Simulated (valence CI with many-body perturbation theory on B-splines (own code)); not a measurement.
Forbidden lines of Md LIII

Calculated by valence CI with perturbative core correlation (CI+MBPT): three valence electrons over a frozen Dirac-Fock core [Kr] 4d10, a basis of 8 s, 8 p, 9 d, 9 f, 6 g, 3 h, 2 i functions for each j, with the one-electron correlation potential Σ1 (screened to all orders), the two-electron term Σ2, the three-electron term Σ3, Breit, model QED; selected single and double excitations, second order for the rest, scaled by the run's own slope (own B-spline code, finite nucleus).

No measured spectrum was set against this ion. As an estimate, large intervals hold to a few tenths of a per cent, small ones and those within an open d or f shell to about a per cent. Core correlation moves these levels by up to 8400 cm⁻¹, and in measured spectra 5 to 20 % of such shifts remained as error; rates that hang on mixing are uncertain with them. Only levels of the ground parity were solved; by the run's estimate the other parity begins above the list, which can be wrong where configurations are misplaced.

Lines 1 to 50 of 120 in falling wavelength, among levels below 837070 cm⁻¹, chosen from the decays that carry over 1 % of a level's rate. Wavelengths and rates use the calculated energies. Electric multipoles are in the length gauge, E1 and E2 with the static RPA response of the core. Weak lines are less certain than strong ones. Lines between different terms over intervals too small for the method are left out, as are lines whose strength nearly cancels. The highest levels of a list are the least certain. Branching is blank where the lifetime is uncertain.

Levels are named by their leading jj configuration (3d3/2^4 stands for four electrons in 3d with j = 3/2), which in mixed levels can hold well under half, so a name can repeat and another be missing. Letters in brackets count levels of one name in rising energy.

```
λ vac (nm)                       Upper                       Lower  Type   A (s⁻¹)  Branch %
     407.8   (4f5/2^2 4f7/2) J=9/2 [b]  (4f5/2^2 4f7/2) J=11/2 [b]    M1  9.90e+01       1.7
     337.9   (4f5/2^2 4f7/2) J=7/2 [a]   (4f5/2^2 4f7/2) J=9/2 [a]    M1  3.60e+02       1.2
     312.3      (4f5/2^2 4f7/2) J=15/2      (4f5/2^2 4f7/2) J=13/2    M1  2.62e+02     100.0
     225.9             (4f5/2^3) J=5/2             (4f5/2^3) J=3/2    M1  4.79e+01      94.6
     209.8   (4f5/2^2 4f7/2) J=9/2 [b]   (4f5/2^2 4f7/2) J=7/2 [b]    M1  1.30e+03      22.7
     191.2       (4f5/2^2 4f7/2) J=1/2   (4f5/2^2 4f7/2) J=3/2 [a]    M1  9.95e+02       1.1
     187.4   (4f5/2^2 4f7/2) J=3/2 [b]   (4f5/2^2 4f7/2) J=3/2 [a]    M1  1.22e+03       2.8
     178.8   (4f5/2^2 4f7/2) J=3/2 [b]   (4f5/2^2 4f7/2) J=5/2 [a]    M1  4.69e+02       1.1
     167.7  (4f5/2^2 4f7/2) J=11/2 [b]      (4f5/2^2 4f7/2) J=13/2    M1  3.25e+02       4.4
     167.2      (4f5/2^2 4f7/2) J=13/2  (4f5/2^2 4f7/2) J=11/2 [a]    M1  3.03e+03      99.7
     155.3   (4f5/2 4f7/2^2) J=7/2 [c]   (4f5/2 4f7/2^2) J=5/2 [b]    M1  1.88e+03       1.7
     150.5      (4f5/2 4f7/2^2) J=17/2      (4f5/2 4f7/2^2) J=15/2    M1  1.53e+03       2.0
     119.1  (4f5/2^2 4f7/2) J=11/2 [b]   (4f5/2^2 4f7/2) J=9/2 [a]    M1  9.20e+02      12.5
     112.2   (4f5/2 4f7/2^2) J=9/2 [c]   (4f5/2 4f7/2^2) J=9/2 [b]    M1  1.09e+03          
     100.5   (4f5/2^2 4f7/2) J=7/2 [c]   (4f5/2^2 4f7/2) J=9/2 [b]    M1  1.24e+03       1.9
     97.87  (4f5/2 4f7/2^2) J=13/2 [b]  (4f5/2 4f7/2^2) J=13/2 [a]    M1  1.36e+03       1.6
     92.18   (4f5/2^2 4f7/2) J=9/2 [b]   (4f5/2^2 4f7/2) J=9/2 [a]    M1  1.70e+03      29.6
     88.83             (4f5/2^3) J=5/2             (4f5/2^3) J=9/2    E2  2.68e+00       5.3
     83.74  (4f5/2^2 4f7/2) J=11/2 [b]  (4f5/2^2 4f7/2) J=11/2 [a]    M1  8.68e+02      11.8
     83.14   (4f5/2 4f7/2^2) J=9/2 [c]   (4f5/2 4f7/2^2) J=7/2 [a]    M1  1.71e+03          
     82.68   (4f5/2 4f7/2^2) J=7/2 [b]   (4f5/2^2 4f7/2) J=7/2 [c]    M1  1.95e+04      12.3
     78.85   (4f5/2^2 4f7/2) J=7/2 [c]   (4f5/2^2 4f7/2) J=5/2 [b]    M1  1.07e+04      16.7
     74.45   (4f5/2 4f7/2^2) J=9/2 [c]   (4f5/2 4f7/2^2) J=9/2 [a]    M1  1.97e+03          
     74.20   (4f5/2^2 4f7/2) J=5/2 [a]             (4f5/2^3) J=5/2    M1  8.27e+03       8.1
     72.82   (4f5/2^2 4f7/2) J=3/2 [a]             (4f5/2^3) J=5/2    M1  5.09e+03       5.4
     72.34   (4f5/2^2 4f7/2) J=7/2 [a]             (4f5/2^3) J=5/2    M1  2.03e+03       6.8
     71.28   (4f5/2 4f7/2^2) J=9/2 [c]   (4f5/2^2 4f7/2) J=7/2 [c]    M1  7.07e+03          
     71.03  (4f5/2 4f7/2^2) J=11/2 [a]  (4f5/2^2 4f7/2) J=11/2 [b]    M1  6.39e+03       4.4
     69.88   (4f5/2 4f7/2^2) J=7/2 [c]   (4f5/2 4f7/2^2) J=7/2 [a]    M1  9.28e+03       8.3
     69.47   (4f5/2^2 4f7/2) J=9/2 [b]  (4f5/2^2 4f7/2) J=11/2 [a]    M1  2.92e+02       5.1
     68.11   (4f5/2 4f7/2^2) J=7/2 [a]   (4f5/2^2 4f7/2) J=5/2 [b]    M1  4.32e+03       2.2
     66.37   (4f5/2 4f7/2^2) J=9/2 [b]   (4f5/2^2 4f7/2) J=9/2 [b]    M1  3.51e+04      16.6
     64.94   (4f5/2 4f7/2^2) J=3/2 [a]   (4f5/2^2 4f7/2) J=3/2 [b]    M1  3.79e+03          
     64.79  (4f5/2 4f7/2^2) J=13/2 [a]      (4f5/2^2 4f7/2) J=13/2    M1  2.57e+04       8.6
     64.56   (4f5/2 4f7/2^2) J=3/2 [a]   (4f5/2^2 4f7/2) J=5/2 [b]    M1  1.28e+04          
     61.31   (4f5/2 4f7/2^2) J=7/2 [c]   (4f5/2^2 4f7/2) J=7/2 [c]    M1  1.62e+04      14.4
     60.16      (4f5/2 4f7/2^2) J=15/2      (4f5/2^2 4f7/2) J=15/2    M1  6.07e+04          
     60.08  (4f5/2 4f7/2^2) J=11/2 [b]   (4f5/2^2 4f7/2) J=9/2 [b]    M1  2.51e+04      20.5
     59.83   (4f5/2 4f7/2^2) J=7/2 [a]   (4f5/2^2 4f7/2) J=7/2 [b]    M1  1.79e+04       9.1
     59.01   (4f5/2^2 4f7/2) J=7/2 [b]             (4f5/2^3) J=5/2    M1  1.20e+05      97.2
     57.28   (4f5/2 4f7/2^2) J=5/2 [a]   (4f5/2^2 4f7/2) J=3/2 [b]    M1  1.45e+04       9.8
     56.06   (4f5/2^2 4f7/2) J=7/2 [c]   (4f5/2^2 4f7/2) J=7/2 [a]    M1  6.78e+03      10.6
     55.85   (4f5/2^2 4f7/2) J=5/2 [a]             (4f5/2^3) J=3/2    M1  9.34e+04      91.8
     55.41             (4f7/2^3) J=9/2   (4f5/2 4f7/2^2) J=9/2 [b]    M1  1.86e+04       5.9
     55.07   (4f5/2^2 4f7/2) J=3/2 [a]             (4f5/2^3) J=3/2    M1  8.98e+04      94.6
     55.00   (4f5/2^2 4f7/2) J=7/2 [c]   (4f5/2^2 4f7/2) J=5/2 [a]    M1  3.24e+04      50.8
     54.24   (4f5/2 4f7/2^2) J=9/2 [a]   (4f5/2^2 4f7/2) J=7/2 [a]    M1  5.56e+04      22.0
     53.84  (4f5/2^2 4f7/2) J=11/2 [a]             (4f5/2^3) J=9/2    M1  1.87e+05     100.0
     53.77            (4f7/2^3) J=15/2      (4f5/2 4f7/2^2) J=15/2    M1  8.13e+04      26.6
     52.69   (4f5/2^2 4f7/2) J=5/2 [b]             (4f5/2^3) J=5/2    M1  6.95e+04      57.9
```

The run behind this took 76 s (wall time) on one thread of Intel Xeon at 2.3 GHz. The host was shared, so the time is rough.
